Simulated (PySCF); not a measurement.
# Successive ionisation energies of dubnium

Calculated with PySCF 2.14, two-component X2C-1e (Gaussian nucleus, no Breit or QED terms), each ion in its own even-tempered basis; GMP2 freezes the deep shells of the larger ions and drops the highest virtual spinors; eV.

```csv
ion,configuration,GHF (screened spin-orbit),GMP2 (screened spin-orbit),NIST,kind
Db⁵⁹⁺,[Kr] 4d10,3972.9,3973.3,3975 ± 7,theoretical
Db⁶⁰⁺,[Kr] 4d9,4057.3,4057.8,4057 ± 10,theoretical
Db⁶¹⁺,[Kr] 4d8,4143.0,4143.4,4145 ± 12,theoretical
Db⁶²⁺,[Kr] 4d7,4235.6,4235.4,4237 ± 15,theoretical
Db⁶³⁺,[Kr] 4d6,4323.4,4323.0,4326 ± 19,theoretical
Db⁶⁴⁺,[Kr] 4d5,4408.7,4408.4,4411 ± 24,theoretical
Db⁶⁵⁺,[Kr] 4d4,4619.2,4619.6,4620 ± 30,theoretical
Db⁶⁶⁺,[Kr] 4d3,4708.2,4708.6,4710 ± 40,theoretical
Db⁶⁷⁺,[Kr] 4d2,4804.3,4804.2,4810 ± 40,theoretical
Db⁶⁸⁺,[Kr] 4d1,4893.8,4893.7,4900 ± 50,theoretical
Db⁶⁹⁺,[Kr],5253.1,5254.5,5260 ± 50,theoretical
Db⁷⁰⁺,[Ar] 3d10 4s2 4p5,5341.8,5343.3,5350 ± 60,theoretical
```
